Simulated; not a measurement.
Gas-phase electronic energies from the program, PBE0-D4/def2-TZVP geometries. CCSD(T)/CBS is the MP2 limit (def2-TZVPP, def2-QZVPP) plus CCSD(T) − MP2 in def2-TZVPP, frozen cores. Functionals use def2-TZVPP. B3LYP here is the variant with VWN-RPA as its local correlation; programs differ in this. HSE06 is defined as in plane-wave codes. Elements past krypton have def2 core potentials. For Br, In outer-core shells are correlated without core-valence functions, which leaves a few kJ/mol of doubt a bond. Scalar relativity is left out up to krypton. Each species was taken in one conformer, which may not be the lowest.

`[F][In]([SH])[Br]` + `CCB(S)Br` → `[F][In]([Br])[Br]` + `CCB(S)S`  (redistribution)

| level | ΔE (kJ/mol) | difference from CCSD(T)/CBS |
| --- | --- | --- |
| PBE-D4 | -25.9 | -0.6 |
| revPBE-D4 | -28.3 | -3.0 |
| BLYP-D4 | -27.2 | -1.9 |
| B97M-V | -29.3 | -4.0 |
| PBE0-D4 | -28.5 | -3.2 |
| B3LYP-D4 | -28.9 | -3.6 |
| r2SCANh-D4 | -29.2 | -3.9 |
| r2SCAN0-D4 | -30.0 | -4.7 |
| HSE06-D4 | -28.4 | -3.1 |
| BHLYP-D4 | -32.2 | -6.9 |
| CAM-B3LYP-D4 | -29.9 | -4.6 |
| ωB97X-V | -29.7 | -4.4 |
| ωB97M-V | -27.3 | -2.0 |
| B2PLYP | -26.9 | -1.6 |
| PBE-QIDH | -28.0 | -2.7 |
| PBE | -25.3 | 0.0 |
| revPBE | -25.2 | 0.1 |
| BLYP | -25.7 | -0.4 |
| PBE0 | -28.1 | -2.8 |
| B3LYP | -28.0 | -2.7 |
| r2SCANh | -29.0 | -3.7 |
| r2SCAN0 | -29.9 | -4.6 |
| HSE06 | -28.1 | -2.8 |
| BHLYP | -31.9 | -6.6 |
| CAM-B3LYP | -29.6 | -4.3 |
| LC-ωPBE | -30.5 | -5.2 |
| RPA@PBE/def2-TZVPP | -22.1 | 3.2 |
| HF/def2-SVP | -38.4 | -13.1 |
| MP2/def2-SVP | -34.8 | -9.5 |
| CCSD/def2-SVP | -36.0 | -10.7 |
| CCSD(T)/def2-SVP | -35.1 | -9.8 |
| HF/def2-TZVPP | -37.3 | -12.0 |
| MP2/def2-TZVPP | -22.1 | 3.2 |
| CCSD/def2-TZVPP | -25.8 | -0.5 |
| CCSD(T)/def2-TZVPP | -24.5 | 0.8 |
| HF/def2-QZVPP | -37.8 | -12.5 |
| MP2/def2-QZVPP | -22.7 | 2.6 |
| SCS-MP2/def2-QZVPP | -24.8 | 0.5 |
| HF/CBS(def2) | -37.9 | -12.6 |
| MP2/CBS(def2) | -22.9 | 2.4 |
| CCSD(T)/CBS | -25.3 | 0 |

Largest T1 diagnostic among the species: 0.013.

Leaving LDA and LC-ωPBE aside and taking each functional with its dispersion term where it has one, the values spread over 6.3 kJ/mol, from BHLYP-D4 to PBE-D4. From BLYP to BHLYP (50 % exact exchange), in def2-TZVPP and without D4, ΔE moves by −6.2 kJ/mol. In def2-TZVPP, CCSD(T) changes the Hartree–Fock value by +12.8 kJ/mol (the triples alone add +1.3 kJ/mol) and MP2 changes it by +15.2 kJ/mol.

CCSD(T)/CBS has its own doubt, a few kJ/mol and more with outer-core shells, so smaller differences from it don't rank the levels.

Wall times of runs on species here (4 to 12 atoms): revPBE-D4/def2-TZVPP single point (4 runs), 1.3 to 2.8 s each; LC-wPBE/def2-TZVPP single point, 3.2 s; CAM-B3LYP-D4/def2-TZVPP single point (4 runs), 2.5 to 5.5 s each; r2SCAN0-D4/def2-TZVPP single point (4 runs), 3.4 to 7.5 s each; wB97M-V/def2-TZVPP single point (4 runs), 7 to 16 s each; CCSD(T)/def2-TZVPP single point (4 runs), 34 s to 5.6 min each. They ran on 4 threads of Arm Neoverse V1 (where recorded). Some hosts were shared, so the times are rough. The program was a development build.
